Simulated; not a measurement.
Question: At LXXII, 14 electrons, occupied as [Ne] 3s2 3p2. Method: Dirac Kohn-Sham, BLYP, spin-unpolarised, spherical densities, finite nucleus; open shells fill j = l - 1/2 first; Fermi nuclear charge, rms radius 5.5391 fm; computed with a radial shooting solver on a logarithmic mesh with Libxc functionals. Some entries of the table are withheld. Estimate them.

| orbital | occ. | eigenvalue (hartree) | <r> (bohr) | <1/r> (bohr^-1) |
|---|---|---|---|---|
| 1s1/2 | 2 | -3751.742 | 0.01528 | 107.2 |
| 2s1/2 | 2 | -862.2187 | 0.06288 | 27.00 |
| 2p1/2 | 2 | -841.1894 | 0.05133 | (1) |
| 2p3/2 | 4 | -743.2805 | 0.06032 | (2) |
| 3s1/2 | 2 | (3) | (4) | 10.74 |
| 3p1/2 | 2 | -341.0713 | 0.1431 | (5) |
| 3p3/2 | 0 | -314.5965 | 0.1565 | (6) |

Answer: 
(1) 2p1/2 <1/r> (bohr^-1): 26.90
(2) 2p3/2 <1/r> (bohr^-1): 21.06
(3) 3s1/2 eigenvalue (hartree): -348.7415
(4) 3s1/2 <r> (bohr): 0.1533
(5) 3p1/2 <1/r> (bohr^-1): 10.66
(6) 3p3/2 <1/r> (bohr^-1): 9.053

The calculation behind this took 0.05 s (wall time) on one thread (processor not recorded).
